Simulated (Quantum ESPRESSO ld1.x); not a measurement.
Np91+, 2 electrons, occupied as [He].

Method: Dirac Kohn-Sham, LDA (Slater exchange, Perdew-Zunger correlation), spin-unpolarised, spherical densities, point nucleus; computed with ld1.x of Quantum ESPRESSO 7.5.

Energy parts (eV):
total: -269172
kinetic: 366071
electron-nucleus: -637447
Hartree: 3917
exchange-correlation: -1713

Orbitals (lengths in bohr, moments of r in powers of bohr; <r^-3> diverges for s and p1/2; r(max) is where P^2 peaks):
[
 {"orbital": "1s1/2", "occ.": "2", "eigenvalue (eV)": "-132911", "<r^4>": "1.797e-07", "<r^-3>": "-", "r(max)": "0.0079", "small-component weight": "1.32e-01"}
]

The highest occupied level is 1s1/2 at -132911 eV. The density falls to 0.001 e/bohr^3 at r = 0.10 bohr. Summed over all electrons, <r^2> = 0.0005015 bohr^2, which gives a Langevin (diamagnetic) susceptibility term of -0.000397 x 10^-6 cm^3/mol. For comparison, the ionisation energy in NIST's Atomic Spectra Database is 132911 eV (theoretical). In exact Kohn-Sham theory the highest level is minus the ionisation energy; the functional's error, spin-orbit coupling or QED terms that a run lacks, the filling of open shells and the uncertainty of a tabulated value can all part the two.

Time and hardware: the run behind this took 0.86 s of wall time on one thread (processor not recorded).
